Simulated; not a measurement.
The numbers below are computed, except where a source is named.
Species: Kr2+. Configuration: [Ar] 3d(3/2: 4, 5/2: 5) 4s2 4p(1/2: 2, 3/2: 3) (not the ground configuration). Level of theory: Dirac Kohn-Sham, relativistic LDA (MacDonald-Vosko exchange, VWN5 correlation), spin-unpolarised, spherical densities, finite nucleus; Fermi nuclear charge, rms radius 4.1884 fm (a radial shooting solver on a logarithmic mesh with Libxc functionals).

Radial electron density D(r) = 4 pi r^2 rho(r):

```
   r/bohr * D(r) (the largest magnitude, 53.2, reaches the edge; | marks zero)
 0.003507 |    *
 0.003986 |     *
 0.004566 |      *
  0.00519 |        *
 0.005946 |          *
 0.006758 |            *
 0.007743 |               *
   0.0088 |                  *
     0.01 |                     *
  0.01146 |                         *
  0.01302 |                             *
  0.01492 |                                 *
  0.01696 |                                     *
  0.01943 |                                        *
  0.02208 |                                           *
   0.0251 |                                             *
  0.02875 |                                             *
  0.03268 |                                             *
  0.03744 |                                            *
  0.04255 |                                          *
  0.04875 |                                       *
  0.05541 |                                      *
  0.06298 |                                      *
  0.07215 |                                       *
    0.082 |                                          *
  0.09395 |                                               *
   0.1068 |                                                   *
   0.1223 |                                                      *
    0.139 |                                                      *
    0.158 |                                                  *
    0.181 |                                            *
   0.2058 |                                     *
   0.2357 |                                *
   0.2679 |                             *
    0.307 |                              *
   0.3489 |                                 *
   0.3965 |                                    *
   0.4543 |                                    *
   0.5163 |                                 *
   0.5915 |                          *
   0.6723 |                   *
   0.7703 |             *
   0.8755 |         *
    0.995 |       *
     1.14 |      *
    1.296 |     *
    1.484 |     *
    1.687 |    *
    1.933 |  *
    2.197 | *
    2.497 |*
     2.86 |*
    3.251 *
    3.725 *
    4.233 *
     4.85 *
    5.512 *
```

D(r) has 3 maxima, at r = 0.0292, 0.129, 0.426 bohr, and minima at 0.0605, 0.274 bohr, inside which lie 2.09, 11.02 electrons.

Run time: the run behind this took 0.12 s (wall time) on one thread (processor not recorded).
